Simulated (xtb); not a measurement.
Relaxation of C2H9FSi2 (intended: SMILES C[Si](C)(F)[SiH3]; positions of Si2 and C3 exchanged). Method: GFN2-xTB in xtb.

```bash
xtb start.xyz --gfn 2 --chrg 0 --uhf 0 --ohess vtight --cycles 600 --iterations 500
```

```xyz
14

C      1.264661     0.297527    -1.282682
Si    -1.661781     0.585897    -0.477831
C      0.093423     0.521223     0.153156
F      0.456436     1.957392     0.958309
Si     0.311069    -1.197791     1.560251
H      1.025243    -0.648189    -1.810774
H      2.307331     0.257159    -0.905984
H      1.156982     1.150434    -1.983662
H     -2.356963     0.716751     0.376720
H     -1.899305    -0.360090    -1.006515
H     -1.771416     1.438944    -1.178358
H     -0.006686    -2.446487     0.851993
H      1.694465    -1.250091     2.055330
H     -0.613365    -1.022695     2.690021
```

Output:

```
   -------------------------------------------------
          |                Calculation Setup                |
           -------------------------------------------------

          program call               : xtb start.xyz --gfn 2 --chrg 0 --uhf 0 --ohess vtight --cycles 600 --iterations 500
          coordinate file            : start.xyz


molecular fragmentation (1/2 indicates fragments):
11112111111222
# atoms in fragment 1/2:    10     4
 fragment masses (1/2) :       77.15       31.11
CMA distance (Bohr)    :   5.328
constraining FC (au)   :  0.0500

           -------------------------------------------------
          |                 G F N 2 - x T B                 |
           -------------------------------------------------

        Reference                      10.1021/acs.jctc.8b01176
      * Hamiltonian:
        H0-scaling (s, p, d)           1.850000    2.230000    2.230000
        zeta-weighting                 0.500000
      * Dispersion:
        s8                             2.700000
        a1                             0.520000
        a2                             5.000000
        s9                             5.000000
      * Repulsion:
        kExp                           1.500000    1.000000
        rExp                           1.000000
      * Coulomb:
        alpha                          2.000000
        third order                    shell-resolved
        anisotropic                    true
        a3                             3.000000
        a5                             4.000000
        cn-shift                       1.200000
        cn-exp                         4.000000
        max-rad                        5.000000


          ...................................................
          :                      SETUP                      :
          :.................................................:
          :  # basis functions                  41          :
          :  # atomic orbitals                  39          :
          :  # shells                           21          :
          :  # electrons                        32          :
          :  max. iterations                   500          :
          :  Hamiltonian                  GFN2-xTB          :
          :  restarted?                      false          :
          :  GBSA solvation                  false          :
          :  PC potential                    false          :
          :  electronic temp.          300.0000000     K    :
          :  accuracy                    1.0000000          :
          :  -> integral cutoff          0.2500000E+02      :
          :  -> integral neglect         0.1000000E-07      :
          :  -> SCF convergence          0.1000000E-05 Eh   :
          :  -> wf. convergence          0.1000000E-03 e    :
          :  Broyden damping             0.4000000          :
          :  net charge                          0          :
          :  unpaired electrons                  0          :
          ...................................................

 iter      E             dE          RMSdq      gap      omega  full diag
   1    -17.0329441 -0.170329E+02  0.487E+00    4.07       0.0  T
   2    -17.1243383 -0.913942E-01  0.186E+00    3.60       1.0  T
   3    -17.1198363  0.450197E-02  0.163E+00    3.87       1.0  T
   4    -17.1302758 -0.104395E-01  0.775E-01    3.75       1.0  T
   5    -17.1292378  0.103805E-02  0.566E-01    3.80       1.0  T
   6    -17.1304983 -0.126048E-02  0.259E-01    3.77       1.0  T
   7    -17.1306154 -0.117182E-03  0.922E-02    3.75       1.0  T
   8    -17.1306289 -0.134608E-04  0.404E-02    3.75       1.0  T
   9    -17.1306314 -0.245999E-05  0.141E-02    3.75       1.9  T
  10    -17.1306318 -0.413988E-06  0.365E-03    3.74       7.3  T
  11    -17.1306318 -0.412641E-07  0.178E-03    3.74      15.0  T
  12    -17.1306318 -0.172402E-08  0.423E-04    3.74      63.1  T
  13    -17.1306318  0.353886E-09  0.346E-04    3.74      77.3  T

   *** convergence criteria satisfied after 13 iterations ***

         #    Occupation            Energy/Eh            Energy/eV
      -------------------------------------------------------------
         1        2.0000           -0.7734463             -21.0465
       ...           ...                  ...                  ...
        10        2.0000           -0.4504512             -12.2574
        11        2.0000           -0.4439428             -12.0803
        12        2.0000           -0.4428983             -12.0519
        13        2.0000           -0.4375181             -11.9055
        14        2.0000           -0.4332371             -11.7890
        15        2.0000           -0.4068419             -11.0707
        16        2.0000           -0.3847506             -10.4696 (HOMO)
        17                         -0.2471252              -6.7246 (LUMO)
        18                         -0.2094593              -5.6997
[...]
          |                Geometry Summary                 |
           -------------------------------------------------

      molecular mass/u    :      108.2623391
   center of mass at/Å    :       -0.0937393       0.1933796       0.2701632
  moments of inertia/u·Å² :        0.1458085E+03   0.2317082E+03   0.2664544E+03
rotational constants/cm⁻¹ :        0.1156149E+00   0.7275372E-01   0.6326647E-01

 * 12 selected distances

     #   Z          #   Z                                           value/Å
     1   6 C        3   6 C                                       1.5225159
     2  14 Si       3   6 C                                       1.9229255 (max)
     3   6 C        5  14 Si                                      1.9228638
     1   6 C        6   1 H                                       1.0870051 (min)
     1   6 C        7   1 H                                       1.0895032
     1   6 C        8   1 H                                       1.0895030
     2  14 Si       9   1 H                                       1.4602566
     2  14 Si      10   1 H                                       1.4639476
     2  14 Si      11   1 H                                       1.4625189
     5  14 Si      12   1 H                                       1.4637744
     5  14 Si      13   1 H                                       1.4627063
     5  14 Si      14   1 H                                       1.4602258

 * 4 distinct bonds (by element types)

   Z      Z             #   av. dist./Å        max./Å        min./Å
   1 H    6 C           3     1.0886704     1.0895032     1.0870051
   6 C    6 C           1     1.5225159     1.5225159     1.5225159
   1 H   14 Si          6     1.4622383     1.4639476     1.4602258
   6 C   14 Si          2     1.9228946     1.9229255     1.9228638

           -------------------------------------------------
          |               Frequency Printout                |
           -------------------------------------------------
 projected vibrational frequencies (cm⁻¹)
eigval :       -0.00    -0.00    -0.00     0.00     0.00     0.00
eigval :      105.10   111.79   156.14   191.59   223.04   232.92
eigval :      295.26   347.17   491.51   505.45   526.68   565.88
eigval :      583.51   752.34   765.36   765.87   773.94   787.04
eigval :      792.29   807.86   872.03  1046.05  1105.71  1130.40
eigval :     1404.58  1483.40  1508.57  2257.90  2269.50  2273.36
eigval :     2278.43  2290.41  2302.43  3000.95  3014.32  3037.55
 reduced masses (amu)
   1: 20.26   2: 20.14   3: 21.82   4: 20.27   5: 19.64   6: 17.20   7:  1.30   8:  2.34
Molecule has the following symmetry elements: (sigma)
It seems to be the Cs point group
   9: 18.94  10:  7.97  11:  8.96  12: 11.74  13: 15.77  14: 17.41  15: 11.29  16:  5.16
  17:  4.76  18:  6.08  19:  9.01  20:  2.16  21:  2.43  22:  2.74  23:  2.50  24:  2.49
  25:  3.62  26: 10.81  27: 11.49  28:  8.88  29:  5.95  30:  9.34  31:  2.95  32:  1.56
  33:  1.59  34:  1.89  35:  1.63  36:  1.90  37:  1.99  38:  1.71  39:  1.94  40:  1.95
  41:  1.53  42:  1.65
 IR intensities (km·mol⁻¹)
   1:  0.12   2:  0.15   3:  0.66   4:  0.02   5:  0.17   6:  0.81   7:  0.00   8:  0.00
   9:  0.62  10:  1.29  11:  1.06  12:  0.85  13:  5.25  14:  6.65  15: 16.91  16:  8.54
  17:  1.12  18:140.31  19: 60.54  20: 21.96  21:310.49  22:447.23  23:231.94  24:288.08
  25:210.15  26: 60.90  27: 46.36  28: 18.71  29:  2.71  30:  2.16  31:  5.39  32:  1.28
  33:  4.86  34:  9.77  35:399.57  36:332.66  37:385.99  38:  4.98  39:627.05  40: 31.89
  41: 25.49  42: 24.20
 Raman intensities (Ä⁴*amu⁻¹)
   1:  0.00   2:  0.00   3:  0.00   4:  0.00   5:  0.00   6:  0.00   7:  0.00   8:  0.00
   9:  0.00  10:  0.00  11:  0.00  12:  0.00  13:  0.00  14:  0.00  15:  0.00  16:  0.00
  17:  0.00  18:  0.00  19:  0.00  20:  0.00  21:  0.00  22:  0.00  23:  0.00  24:  0.00
  25:  0.00  26:  0.00  27:  0.00  28:  0.00  29:  0.00  30:  0.00  31:  0.00  32:  0.00
  33:  0.00  34:  0.00  35:  0.00  36:  0.00  37:  0.00  38:  0.00  39:  0.00  40:  0.00
  41:  0.00  42:  0.00
 output can be read by thermo (or use thermo option).
 writing <g98.out> molden fake output.
 recommended (thermochemical) frequency scaling factor: 1.0
           -------------------------------------------------
          |             Thermodynamic Functions             |
           -------------------------------------------------

cs  symmetry found (for desy threshold:  0.10E+00) used in thermo

          ...................................................
          :                      SETUP                      :
          :.................................................:
          :  # frequencies                          36      :
          :  # imaginary freq.                       0      :
          :  linear?                             false      :
          :  only rotor calc.                    false      :
          :  symmetry                               cs      :
          :  rotational number                       1      :
          :  scaling factor                  1.0000000      :
          :  rotor cutoff                   50.0000000 cm⁻¹ :
          :  imag. cutoff                  -20.0000000 cm⁻¹ :
          :.................................................:

    mode    ω/cm⁻¹     T·S(HO)/kcal·mol⁻¹    T·S(FR)/kcal·mol⁻¹   T·S(vib)
   ------------------------------------------------------------------------
       1    105.10    -1.00105 ( 95.13%)    -0.83627 (  4.87%)    -0.99302
       2    111.79    -0.96527 ( 96.15%)    -0.81798 (  3.85%)    -0.95960
       3    156.14    -0.77401 ( 98.96%)    -0.71906 (  1.04%)    -0.77344
       4    191.59    -0.65963 ( 99.54%)    -0.65848 (  0.46%)    -0.65962
       5    223.04    -0.57670 ( 99.75%)    -0.61347 (  0.25%)    -0.57679
       6    232.92    -0.55347 ( 99.79%)    -0.60064 (  0.21%)    -0.55357
       7    295.26    -0.43042 ( 99.92%)    -0.53040 (  0.08%)    -0.43050
   ------------------------------------------------------------------------

   temp. (K)  partition function   enthalpy   heat capacity  entropy
                                   cal/mol     cal/K/mol   cal/K/mol   J/K/mol
 298.15  VIB   125.                 3908.078     26.761     22.661
         ROT  0.229E+06              888.752      2.981     27.508
         INT  0.287E+08             4796.831     29.742     50.170
         TR   0.109E+28             1481.254      4.968     39.937
         TOT                        6278.0847    34.7102    90.1061   377.0040

       T/K    H(0)-H(T)+PV         H(T)/Eh          T*S/Eh         G(T)/Eh
   ------------------------------------------------------------------------
    298.15    0.100048E-01    0.103538E+00    0.428123E-01    0.607256E-01
   ------------------------------------------------------------------------

         :::::::::::::::::::::::::::::::::::::::::::::::::::::
         ::                  THERMODYNAMIC                  ::
         :::::::::::::::::::::::::::::::::::::::::::::::::::::
         :: total free energy         -16.988378273404 Eh   ::
         ::.................................................::
         :: total energy              -17.049103837919 Eh   ::
         :: zero point energy           0.093533124892 Eh   ::
         :: G(RRHO) w/o ZPVE           -0.032807560377 Eh   ::
         :: G(RRHO) contrib.            0.060725564515 Eh   ::
         :::::::::::::::::::::::::::::::::::::::::::::::::::::

optimized geometry written to: xtbopt.xyz


           -------------------------------------------------
          | TOTAL ENERGY              -17.049103837919 Eh   |
          | TOTAL ENTHALPY            -16.945565948163 Eh   |
          | TOTAL FREE ENERGY         -16.988378273404 Eh   |
          | GRADIENT NORM               0.000148396558 Eh/α |
          | HOMO-LUMO GAP               4.727151883866 eV   |
           -------------------------------------------------
```

Outcome: it rearranges (lost C1–Si2, Si2–F4, Si2–Si5, C3–H9 …; formed C1–C3, Si2–H9, Si2–H10, Si2–H11 …), SMILES CC(F)([SiH3])[SiH3]; minimum. Another start of this set ends 1.45 eV lower at this level (the intended structure, SMILES C[Si](C)(F)[SiH3]; C1). Bonds are judged by distance (1.2 times the sum of covalent radii, 1.32 for bridging hydrogen, 1.5 where pieces are held stiffly; atoms across a flat four-ring of two O, N, S or halogen bridges, and doubly bridged s-block atoms, are not joined).
